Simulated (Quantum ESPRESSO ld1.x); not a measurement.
Values are calculated unless marked as measured or tabulated.
All-electron atom: Ra LXXII in [Ne] 3s2 3p5. Level of theory: scalar-relativistic Kohn-Sham, LDA (Slater exchange, VWN5 correlation), spin-polarised, spherical densities, point nucleus; open shells are filled with parallel spins first (ld1.x of Quantum ESPRESSO 7.5).

Unscreened Slater integrals over Kohn-Sham orbitals (cm^-1). They are taken over the spin-up orbitals. Empty in this configuration: 3d.

F0(3p,3p): 1327100
F2(3p,3p): 659990
F0(3p,3s): 1326000
G1(3p,3s): 861200
F0(3p,2p): 1758000
F2(3p,2p): 456680
G0(3p,2p): 184920
G2(3p,2p): 204770
F0(3p,3d): 1388900
F2(3p,3d): 664520
G1(3p,3d): 696170
G3(3p,3d): 470620
F0(3s,3s): 1328300
F0(3s,2p): 1733500
G1(3s,2p): 184800
F0(3s,3d): 1391200
G2(3s,3d): 559600
F0(2p,2p): 3585300
F2(2p,2p): 1687700
F0(2p,3d): 1888500
F2(2p,3d): 585740
G1(2p,3d): 559620
G3(2p,3d): 322630
F0(3d,3d): 1499600
F2(3d,3d): 779180
F4(3d,3d): 505100

Derived for the open shells (J is the average intra-shell exchange parameter used in DFT+U). 3p: J = F2/5 = 132000 cm^-1.

Timing: the run behind this took 0.67 s (wall time) on one thread (processor not recorded).
